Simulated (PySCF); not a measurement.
Cost against size for one kind of job: GIAO PBE0/pcSseg-1 NMR shielding, non-relativistic, gas phase (PySCF); work: shieldings, ring-centre shieldings, charges and field gradients. Hardware: Arm Neoverse N1, one thread, on a shared host. The host was shared with other jobs, so the times are rough. Peak memory is the resident size of the whole Python process, interpreter and libraries included.

```
                  species (SMILES)  atoms  electrons  basis functions  SCF cycles  wall time  peak memory
             [SiH3]Oc1nncnc1[SiH3]     16         82              202          15       71 s     0.91 GiB
           CC[O][Al]1[CH2]CC[CH2]1     21         70              208          13       68 s     0.90 GiB
       C[C@]1(S(=O)(=O)[O-])CCC1=S     17         94              219          16          ?            ?
                  [SiH3]CBCn1cccc1     21         74              220          14       93 s     0.99 GiB
             BC1=CC=C[Si@@H]1N(C)C     21         74              220          14          ?            ?
    C=CC[C@@H]1C(=C)[C@H]1O[SiH2]F     21         84              232          14          ?            ?
F[C@@H]1[GeH2][CH2]C[C@H]1C(F)(F)F     18        106              234          12       93 s      1.1 GiB
     CC(C)[O][Ga@H-]1[O]C=CC=[O+]1     21        102              249          13    2.0 min      1.2 GiB
```

Task: Estimate the withheld figures.

Result: `C[C@]1(S(=O)(=O)[O-])CCC1=S`: 83 s, 0.99 GiB; `BC1=CC=C[Si@@H]1N(C)C`: 92 s, 0.97 GiB; `C=CC[C@@H]1C(=C)[C@H]1O[SiH2]F`: 91 s, 1.1 GiB.

Task: Which species took longest, and how many times the shortest run?

Result: `CC(C)[O][Ga@H-]1[O]C=CC=[O+]1`, at 2.0 min: about 1.8 times the shortest (68 s).
